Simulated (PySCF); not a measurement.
Compound: C₂H₉Al₂ClO₂.
SMILES with atom numbers: `[CH3:1][O+:2]1[AlH2-:3][O+:4]([CH3:5])[AlH-:6]1[Cl:7]` (hydrogens: H8, H9, H10 on C1; H11, H12 on Al3; H13, H14, H15 on C5; H16 on Al6)

A GFN2-xTB structure was refined with PBE0-D3(BJ)/def2-SVP geometry optimisation, gas phase in PySCF. Its GFN2-xTB values:

```json
{"coordinate": "C1–O2", "GFN2-xTB": "1.442 Å"}
{"coordinate": "C1–H8", "GFN2-xTB": "1.079 Å"}
{"coordinate": "O2–Al3", "GFN2-xTB": "1.838 Å"}
{"coordinate": "O2–Al6", "GFN2-xTB": "1.840 Å"}
{"coordinate": "Al3–H11", "GFN2-xTB": "1.531 Å"}
{"coordinate": "Al3–H12", "GFN2-xTB": "1.563 Å"}
{"coordinate": "Al6–Cl7", "GFN2-xTB": "2.026 Å"}
{"coordinate": "Al6–H16", "GFN2-xTB": "1.529 Å"}
{"coordinate": "C1–O2–Al3", "GFN2-xTB": "132.2°"}
{"coordinate": "C1–O2–Al6", "GFN2-xTB": "131.6°"}
{"coordinate": "O2–Al3–O4", "GFN2-xTB": "82.9°"}
{"coordinate": "O2–Al6–O4", "GFN2-xTB": "81.9°"}
{"coordinate": "Al3–O2–Al6", "GFN2-xTB": "96.1°"}
{"coordinate": "Al3–O4–C5", "GFN2-xTB": "130.9°"}
{"coordinate": "O4–Al6–Cl7", "GFN2-xTB": "118.9°"}
{"coordinate": "C1–O2–Al3–O4", "GFN2-xTB": "175°"}
{"coordinate": "C1–O2–Al6–O4", "GFN2-xTB": "-175°"}
{"coordinate": "O2–Al3–O4–C5", "GFN2-xTB": "-172°"}
{"coordinate": "Al3–O4–Al6–Cl7", "GFN2-xTB": "-123°"}
```

**Question.** How do these coordinates change at the PBE0-D3(BJ)/def2-SVP level?

**Answer.** 
```tsv
coordinate	PBE0-D3(BJ)/def2-SVP (Å or °)	change
Al6–Cl7	2.122	+0.096
Al3–H11	1.590	+0.059
Al6–H16	1.575	+0.046
O2–Al3	1.872	+0.034
C1–O2	1.414	-0.028
Al3–H12	1.588	+0.025
C1–H8	1.101	+0.022
O2–Al6	1.842	+0.002
O4–Al6–Cl7	109.4	-9.5
Al3–O2–Al6	99.3	+3.2
O2–Al3–O4	79.9	-3.0
C1–O2–Al6	129.0	-2.6
Al3–O4–C5	129.5	-1.4
C1–O2–Al3	130.9	-1.3
O2–Al6–O4	81.5	-0.4
Al3–O4–Al6–Cl7	-109	+14
O2–Al3–O4–C5	-162	+10
C1–O2–Al3–O4	169	-6
C1–O2–Al6–O4	-169	+6
```

The energy falls by 39.5 kJ/mol over 20 energy and gradient evaluations, the largest force component goes from 0.0464 to 9.5e-05 Eh/bohr, and the atoms move by 0.190 Å rms after alignment. The bond that changes most is Al6–Cl7 (ends: aluminium bonded to Cl, 2 O and H; chlorine bonded to Al), which lengthens by 0.096 Å. Bonds longer at the end by more than 0.005 Å: 11 of 16; shorter: 4. Among the dihedrals that turn most is Al3–O2–Al6–H16, from -98° to -114°. Rotational constants go from 1701, 1302, 804.4 to 1657, 1331, 849.1 MHz.

The run used 155 basis functions and 113 SCF cycles in all. The run took 6.6 min wall on an Arm Neoverse N1 with one thread (shared host), and the process peaked at 0.63 GiB of memory.

No frequency check.
